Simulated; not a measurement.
Results at the PBE0-D4/def2-TZVP geometry: HOMO energy (PBE0/def2-TZVPP) -6.15 eV; size of the dipole moment (ωB97M-V/def2-TZVPP) 0.80 D; size of the dipole moment (B3LYP/def2-TZVPP) 0.80 D.

Each molecule was computed in one conformer, which needn't be the lowest.

Q: Which molecule gave them?
A. `[CH3][GaH]/[N]=C\[SiH3]`
B. `COC[SiH2]P`
C. `F[SiH2][GaH2]`
D. `B1N=C=C[Se]1`

A: A. The others give `COC[SiH2]P`: -7.50, 1.23, 1.22; `F[SiH2][GaH2]`: -7.69, 1.22, 1.22; `B1N=C=C[Se]1`: -6.73, 1.90, 1.95.

B3LYP here is the variant with VWN-RPA as its local correlation; programs differ in this.

Wall-clock times of runs on species here: PBE0-D4/def2-TZVP vibrational analysis (2 runs), 40 s to 2.8 min each. They ran on 2 threads of Arm Neoverse V2 or Intel Xeon 6975P-C. Shared hosts; development build.
